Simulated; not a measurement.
Isolated molecules relaxed with PBE0-D4/def2-TZVP; ΔE leaves out vibrations. CBS: MP2 limit from def2 TZ/QZ plus the TZ coupled-cluster correction, frozen cores. DFT in def2-TZVPP. B3LYP here is the variant with VWN-RPA as its local correlation; programs differ in this. def2 core potentials past Kr. For Sb outer-core shells are correlated without core-valence functions, which leaves a few kJ/mol of doubt a bond. Each species was taken in one conformer, which may not be the lowest.

Consider the formal exchange of groups at the Si–C bond: `N[SiH2]C(F)S` + `[CH3][SbH][OH]` → `N[SiH2][SbH][OH]` + `CC(F)S`.

| level | ΔE (kJ/mol) |
| --- | --- |
| r2SCAN-D4 | -16.8 |
| ωB97X-V | -17.2 |
| B2PLYP | -16.1 |
| PBE | -20.8 |
| r2SCAN | -17.2 |
| B3LYP | -18.9 |
| HF/def2-TZVPP | -26.0 |
| MP2/CBS(def2) | -13.2 |

What does CCSD(T)/CBS give? (Estimate.)

Computed: -15.4 kJ/mol. The listed levels differ from it by -1.4, -1.8, -0.7, -5.4, -1.8, -3.5, -10.6, 2.2 kJ/mol.

Largest T1 diagnostic among the species: 0.014.

In def2-TZVPP, CCSD(T) changes the Hartree–Fock value by +11.5 kJ/mol (the triples alone add +1.9 kJ/mol) and MP2 changes it by +13.8 kJ/mol.

CCSD(T)/CBS has its own doubt, a few kJ/mol and more with outer-core shells, so smaller differences from it don't rank the levels.

Wall times of runs on species here (8 to 11 atoms): PBE0-D4/def2-TZVPP single point (4 runs), 1.9 to 7 s each; CCSD(T)/def2-TZVPP single point (4 runs), 42 s to 2.3 min each. They ran on 2 to 4 threads of various Arm Neoverse and Intel Xeon processors. The hosts were shared, so the times are rough. The program was a development build.
